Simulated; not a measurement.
Results of a calculation; reference values are marked as such.
Correlation energies from several functionals, in hartree. Species: Au [Xe] 4f14 5d10 6s1; Kr8+ [Ar] 3d10. Level of theory: non-relativistic Kohn-Sham, LDA (Slater exchange, Perdew-Wang correlation), spin-polarised, spherical densities, point nucleus (a radial shooting solver on a logarithmic mesh with Libxc functionals). Every spin shell is full or empty, so the densities are truly spherical. Functionals are evaluated on that one density, not self-consistently.

functional       Au     Kr8+
PW92        -8.2047  -2.8292
VWN5        -8.2383  -2.8424
Wigner      -4.2599  -1.5270
PBE         -4.8321  -1.4730
PBEsol      -5.4093  -1.6814
LYP         -4.2844  -1.4452
P86         -5.4282  -1.6876
PW91        -5.1821  -1.6101
AM05        -7.7295  -2.6193
OP (B88)    -4.1986  -1.4294
TPSS        -4.8288  -1.4758
B95         -5.9813  -1.8248

Run times: of two timed runs behind this, the shorter needed 0.2 s of wall time and the longer 0.42 s, on one thread (processor not recorded).
